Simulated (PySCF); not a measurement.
Isomers of C7H12N (doublet state), one GFN2-xTB conformer each. Single-point energies are computed at B3LYP/pcH-1 (PySCF, gas phase, no added dispersion term), electronic only. GFN2-xTB treats the open shell by occupation alone, and not every SCF solution was tested for stability.

```json
{"SMILES": "CCC1=CC[N]CC1", "GFN2-xTB relative energy (kcal/mol)": "0.0"}
{"SMILES": "[CH2][C@H](C)[C@@H]1CC=NC1", "GFN2-xTB relative energy (kcal/mol)": "8.3"}
{"SMILES": "CCC1=CCN[CH]C1", "GFN2-xTB relative energy (kcal/mol)": "2.0"}
{"SMILES": "C=C([CH]C)C(=C)CN", "GFN2-xTB relative energy (kcal/mol)": "27.8"}
{"SMILES": "[H]/[C]=C\\CCC(=C)CN", "GFN2-xTB relative energy (kcal/mol)": "58.2"}
{"SMILES": "C=C[CH]CC(=C)CN", "GFN2-xTB relative energy (kcal/mol)": "29.9"}
{"SMILES": "[H]/N=C1/[CH][C@@H](CC)[C@H]1C", "GFN2-xTB relative energy (kcal/mol)": "10.1"}
```

Conformers: `[CH3:1][CH2:2][C:3]1=[CH:4][CH2:5][N:6][CH2:7][CH2:8]1` (doublet state) with C1–C2–C3–C4 -113°, C3–C4–C5–N6 37°, C4–C5–N6–C7 -29°, C5–N6–C7–C8 -13°, N6–C7–C8–C3 49°; `[CH2:1][C@H:2]([CH3:3])[C@@H:4]1[CH2:5][CH:6]=[N:7][CH2:8]1` (doublet state) with H–C1–C2–C3 -111° and 66°, C1–C2–C4–C5 -53°; `[CH3:1][CH2:2][C:3]1=[CH:4][CH2:5][NH:6][CH:7][CH2:8]1` (doublet state) with C1–C2–C3–C4 -107°, C3–C4–C5–N6 -16°, C4–C5–N6–C7 38°, C5–N6–C7–C8 -45°, N6–C7–C8–C3 27°; `[CH2:1]=[C:2]([CH:3][CH3:4])[C:5](=[CH2:6])[CH2:7][NH2:8]` (doublet state) with C1–C2–C3–C4 -1°, C1–C2–C5–C6 131°, C2–C5–C7–N8 -167°, C5–C7–N8–H -62° and 57°; `[H]/[C:1]=[CH:2]\[CH2:3][CH2:4][C:5](=[CH2:6])[CH2:7][NH2:8]` (doublet state) with C1–C2–C3–C4 -127°, C2–C3–C4–C5 -62°, C3–C4–C5–C6 107°, C4–C5–C7–N8 -53°, C5–C7–N8–H -62° and 180°; `[CH2:1]=[CH:2][CH:3][CH2:4][C:5](=[CH2:6])[CH2:7][NH2:8]` (doublet state) with C1–C2–C3–C4 -179°, C2–C3–C4–C5 110°, C3–C4–C5–C6 -94°, C4–C5–C7–N8 56°, C5–C7–N8–H 63° and -178°; `[H]/[N:6]=[C:5]1/[CH:4][C@@H:3]([CH2:2][CH3:1])[C@H:7]1[CH3:8]` (doublet state) with C1–C2–C3–C4 -74°.

**Question.** What does B3LYP/pcH-1 give for the same structures?

**Answer.** 
| SMILES | B3LYP/pcH-1 E (Eh) | B3LYP/pcH-1 (kcal/mol) | GFN2-xTB (kcal/mol) | point group |
| --- | --- | --- | --- | --- |
| CCC1=CCN[CH]C1 | -328.67947 | 0.0 | 2.0 | C1 |
| CCC1=CC[N]CC1 | -328.67137 | 5.1 | 0.0 | C1 |
| C=C([CH]C)C(=C)CN | -328.66751 | 7.5 | 27.8 | C1 |
| [H]/N=C1/[CH][C@@H](CC)[C@H]1C | -328.66618 | 8.3 | 10.1 | C1 |
| [CH2][C@H](C)[C@@H]1CC=NC1 | -328.66611 | 8.4 | 8.3 | C1 |
| C=C[CH]CC(=C)CN | -328.66539 | 8.8 | 29.9 | C1 |
| [H]/[C]=C\CCC(=C)CN | -328.61973 | 37.5 | 58.2 | C1 |

GFN2-xTB puts CCC1=CC[N]CC1 lowest instead; measured from each level's own lowest isomer, the values differ by up to 21.1 kcal/mol (C=C[CH]CC(=C)CN: 29.9 against 8.8). Neighbours under 5.0 kcal/mol apart (CCC1=CC[N]CC1 and C=C([CH]C)C(=C)CN; C=C([CH]C)C(=C)CN and [H]/N=C1/[CH][C@@H](CC)[C@H]1C; [H]/N=C1/[CH][C@@H](CC)[C@H]1C and [CH2][C@H](C)[C@@H]1CC=NC1; [CH2][C@H](C)[C@@H]1CC=NC1 and C=C[CH]CC(=C)CN) can change places with a better method, another conformer or zero-point energy.

Timing: 7 timed runs behind this (inputs of 20 atoms) took 58 s to 2.3 min of wall time each (median 1.8 min), on one thread of various AMD EPYC, Arm Neoverse and Intel Xeon processors. The hosts were shared with other jobs, which can slow a run.
